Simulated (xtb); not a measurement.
Someone meant to run GFN2-xTB run with xtb 6.7.1 on H$_{9}$Si$_{4}$, charge +1, singlet, geometry from GFN2-xTB (a state made from the parent by changing its charge), atoms displaced at random by about 0.06 Å a coordinate.

xtb was given this input:
```
$ xtb mol.xyz --gfn 2 --chrg 1 --uhf 0 --ohess --iterations 3 --json

# file mol.xyz
13

Si    -0.63050142     2.31770467    -0.06704886
Si    -0.08678021    -0.05339793     0.05639307
Si     2.29973836    -0.61342226     0.28402983
Si    -1.61866450    -1.76297981    -0.43471953
H     -0.04329842     2.82156391    -1.16979249
H     -0.12308523     2.78664627     1.39265260
H     -2.05215263     2.35662309    -0.12188715
H      3.09433058     0.31023513    -0.52841738
H      2.42866004    -2.01325522     0.05301357
H      2.56799422    -0.23277235     1.74193025
H     -1.10143724    -2.92914295     0.36928319
H     -1.69731698    -1.81500685    -1.77755084
H     -2.86097160    -1.35845472     0.18503541
```

Output, abridged:

```
          :  Broyden damping             0.4000000          :
          :  net charge                          1          :
          :  unpaired electrons                  0          :
          ...................................................

 iter      E             dE          RMSdq      gap      omega  full diag
   1    -11.0456068 -0.110456E+02  0.954E+00    1.60       0.0  T
   2    -11.1490781 -0.103471E+00  0.647E+00    1.57       1.0  T
   3    -11.1487590  0.319109E-03  0.359E+00    1.58       1.0  T

   *** convergence criteria cannot be satisfied within 3 iterations ***

         #    Occupation            Energy/Eh            Energy/eV
      -------------------------------------------------------------
         1        2.0000           -0.9658673             -26.2826
       ...           ...                  ...                  ...
         6        2.0000           -0.5907939             -16.0763
         7        2.0000           -0.5860096             -15.9461
         8        2.0000           -0.5784054             -15.7392
         9        2.0000           -0.5742405             -15.6259
        10        2.0000           -0.5712914             -15.5456
        11        2.0000           -0.5282915             -14.3755
ERROR STOP

Error termination. Backtrace:
        12        2.0000           -0.5247799             -14.2800 (HOMO)
        13                         -0.4665743             -12.6961 (LUMO)
        14                         -0.3946933             -10.7402
        15                         -0.3925535             -10.6819
        16                         -0.3865364             -10.5182
        17                         -0.3632188              -9.8837
       ...                                ...                  ...
        45                          0.9016244              24.5344
      -------------------------------------------------------------
                  HL-Gap            0.0582056 Eh            1.5839 eV
             Fermi-level           -0.4956603 Eh          -13.4876 eV

########################################################################
[ERROR] Program stopped due to fatal error
-3- Single point calculation terminated
-2- xtb_calculator_singlepoint: Electronic structure method terminated
-1- scf: Self consistent charge iterator did not converge
########################################################################

abnormal termination of xtb
```

Problem. Find the mistake and give the fix.

Solution. --iterations 3 is too few SCF cycles. The run doesn't converge: `-1- scf: Self consistent charge iterator did not converge`. Mend: leave the default.
```diff
-$ xtb mol.xyz --gfn 2 --chrg 1 --uhf 0 --ohess --iterations 3 --json
+$ xtb mol.xyz --gfn 2 --chrg 1 --uhf 0 --ohess --json
```
The mended run converges to -11.06158 Eh.
